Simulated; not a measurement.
Problem. Species: Bk4+. Configuration: [Xe] 4f14 5d10 5f7 6s1 6p6 6d1 (not the ground configuration). Calculated with a radial shooting solver on a logarithmic mesh with Libxc functionals: Dirac Kohn-Sham, PBE, spin-unpolarised, spherical densities, finite nucleus; open shells fill j = l - 1/2 first; Fermi nuclear charge, rms radius 5.82 fm (estimated from 0.836 A^(1/3) + 0.57 fm). Some entries of the table are withheld. Estimate them.

orbital  occ.  eigenvalue (Ry)  <r> (bohr)  <r^2> (bohr^2)
1s1/2       2        -9683.381     0.01261       0.0002249
2s1/2       2        -1848.807     0.05203        0.003282
2p1/2       2        -1788.564     0.04177        0.002229
2p3/2       4        -1421.361     0.05270        0.003388
3s1/2       2        -477.2589      0.1358         0.02127
3p1/2       2        -449.2220      0.1271         0.01897
3p3/2       4        -363.4456      0.1467         0.02503
3d3/2       4        -318.9635      0.1260         0.01865
3d5/2       6        -302.1077      0.1317         0.02024
4s1/2       2        -127.9703      0.2937         0.09752
4p1/2       2        -115.0155      0.2909         0.09650
4p3/2       4        -92.05648      0.3287          0.1228
4d3/2       4        -71.45772      0.3233          0.1204
4d5/2       6        -67.31588      0.3344          0.1286
4f5/2       6        -40.18928      0.3189          0.1185
4f7/2       8        -39.06229      0.3242          0.1223
5s1/2       2        -31.83645      0.6017          0.4049
5p1/2       2        -26.58232      0.6214          0.4337
5p3/2       4        -20.79595      0.7007          0.5510
5d3/2       4        -13.05678         (1)          0.6725
5d5/2       6        -12.18779         (2)          0.7202
6s1/2       1         -7.32961       1.291           1.858
6p1/2       2         -5.69754       1.414           2.235
6p3/2       4         -4.64439       1.619           2.926
5f5/2       6         -3.77890       1.087           1.401
5f7/2       1         -3.65208       1.111           1.465
6d3/2       1         -2.70614       2.093             (3)
6d5/2       0         -2.60299       2.168             (4)
7s1/2       0         -2.48006       2.799           8.670
7p1/2       0         -2.03343         (5)           10.95
7p3/2       0         -1.81149         (6)           13.41
6f5/2       0              (7)       3.762           15.86
6f7/2       0              (8)       3.799           16.18

Solution. 
(1) 5d3/2 <r> (bohr): 0.7699
(2) 5d5/2 <r> (bohr): 0.7968
(3) 6d3/2 <r^2> (bohr^2): 4.932
(4) 6d5/2 <r^2> (bohr^2): 5.287
(5) 7p1/2 <r> (bohr): 3.144
(6) 7p3/2 <r> (bohr): 3.481
(7) 6f5/2 eigenvalue (Ry): -1.21352
(8) 6f7/2 eigenvalue (Ry): -1.20410

Cost: the run behind this took 0.22 s of wall time on one thread (processor not recorded).
